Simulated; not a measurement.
Pu3+, 91 electrons, occupied as [Xe] 4f14 5d10 5f5 6s1 6p6 7p1 (not the ground configuration). Method: scalar-relativistic Kohn-Sham, SCAN, spin-polarised, spherical densities, finite nucleus; open shells are filled with parallel spins first (spin-orbit coupling, left out, can overturn this in heavy ions); meta-GGA in the generalised Kohn-Sham scheme; Fermi nuclear charge, rms radius 5.8948 fm; computed with a radial shooting solver on a logarithmic mesh with Libxc functionals.

X-ray form factor f0, the Fourier transform of the density (f0(0) = 91):

sin(theta)/lambda (1/angstrom)  f0 (electrons)
0.05                                    89.885
0.1                                     86.987
0.15                                    83.141
0.2                                     78.911
0.25                                    74.584
0.3                                     70.370
0.4                                     62.829
0.5                                     56.597
0.6                                     51.342
0.8                                     42.826
1                                       36.359
1.25                                    30.162
1.5                                     25.201
2                                       18.201

Run time: the calculation behind this took 0.39 s of wall time on one thread (processor not recorded).
